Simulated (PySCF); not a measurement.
# Energy profile

The step: CH₇NSi ([CH3][SiH2][NH2]) + HF → SiNH₄F ([NH2][SiH2][F]) + CH₄; bonds formed: Si1–F7, C2–H6; bonds broken: Si1–C2, H6–F7 (atoms numbered as in the saddle structure below).

| atom | x (Å) | y (Å) | z (Å) |
| --- | --- | --- | --- |
| Si1 | -0.1428 | 0.6747 | 0.2798 |
| C2 | 0.5837 | -1.2802 | 0.5514 |
| H3 | -0.9972 | 1.0189 | 1.4368 |
| H4 | 1.2148 | 1.1778 | 0.6702 |
| N5 | -0.2623 | 1.3736 | -1.2572 |
| H6 | -0.6418 | -1.0503 | 0.0896 |
| F7 | -1.6467 | -0.5027 | -0.2850 |
| H8 | 0.8725 | -1.1291 | 1.5917 |
| H9 | 1.4504 | -1.2353 | -0.1050 |
| H10 | 0.1890 | -2.3058 | 0.4930 |
| H11 | 0.4285 | 2.0185 | -1.5971 |
| H12 | -1.0481 | 1.2402 | -1.8680 |

Electronic energies by CCSD(T) at an estimated basis limit (MP2 extrapolated from triple and quadruple zeta, plus CCSD(T) − MP2 in triple zeta), on PBE0-D4/def2-TZVP structures; CH8FNSi, singlet; no counterpoise correction. Program: PySCF 2.14 with density fitting (its default auxiliary sets; JK sets also for MP2 and CCSD(T)). Basis: def2-TZVPP and def2-QZVPP. Cores are frozen in the correlated methods. Extrapolation: Hartree–Fock as exp(−7.88 √X), correlation as X^−2.97.

**Question.** Give the profile in kcal/mol, counted from the separated reactants. (Judge from chemistry; the value comes from the calculation.)

**Answer.** Computed:
```
                                                                                                                     point  kcal/mol
separated: CH7NSi (linked as [CH3][SiH2][NH2]; Si1, C2, H3, H4, N5, H8, H9, H10, H11, H12; singlet) + HF (H6, F7; singlet)      0.00
                                                                                                           start structure    -10.90
                                                                                                                    saddle     30.44
                                                                                                             end structure    -38.64
 separated: SiNH4F (linked as [NH2][SiH2][F]; Si1, H3, H4, N5, F7, H11, H12; singlet) + CH4 (C2, H6, H8, H9, H10; singlet)    -37.92
```

No T1 diagnostic of these runs exceeds 0.012.

For scale, one of the runs: CCSD(T)/def2-TZVPP, 247 basis functions, launched by `OMP_NUM_THREADS=4 python run.py`. Hardware: 4 CPU threads of an AMD EPYC 9R45, shared host. Wall time 7.4 min; peak host memory 5.4 GiB.
